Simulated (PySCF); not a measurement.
**Working out the ionisation energy of Am**

Am [Rn] 5f7 7s2 (8S) → Am⁺ [Rn] 5f7 7s1 (9S). Computed with PySCF 2.14 in cc-pVTZ-X2C, with the spin-free X2C one-electron Hamiltonian (Gaussian nucleus). Frozen: [Kr] 4d10 4f14. Energies in hartree (1 hartree = 27.21139 eV):

| part | Am (lower) | Am⁺ (upper) |
| --- | --- | --- |
| UHF | -30384.788583 | -30384.612728 |
| MP2 opposite-spin | -0.869638 | -0.834285 |
| MP2 same-spin | -0.587403 | -0.580370 |

Q: What does Hartree-Fock give?

A: (-30384.612728) − (-30384.788583) = 0.175855 hartree = 4.785 eV.

Q: What do MP2 and SCS-MP2 (6/5 opposite-spin, 1/3 same-spin) give?

A: The opposite-spin parts differ by 0.962 eV and the same-spin parts by 0.191 eV. MP2: 4.785 + (0.962) + (0.191) = 5.938 eV. SCS-MP2: 4.785 + 1.2 × (0.962) + (0.191)/3 = 6.003 eV.

Measured between the centres of the two terms (NIST): 5.974 eV, so MP2 (valence and next inner shell) is off by -0.036 eV.

What remains against the reference includes basis incompleteness, the frozen core and correlation beyond second order.

Run times: of two of the runs behind this (PySCF), the shorter needed 8.5 s of wall time and the longer 9 s, on 2 threads of Arm Neoverse V1. The hosts were shared with other jobs. Work shared with other runs, such as the integrals, isn't counted.
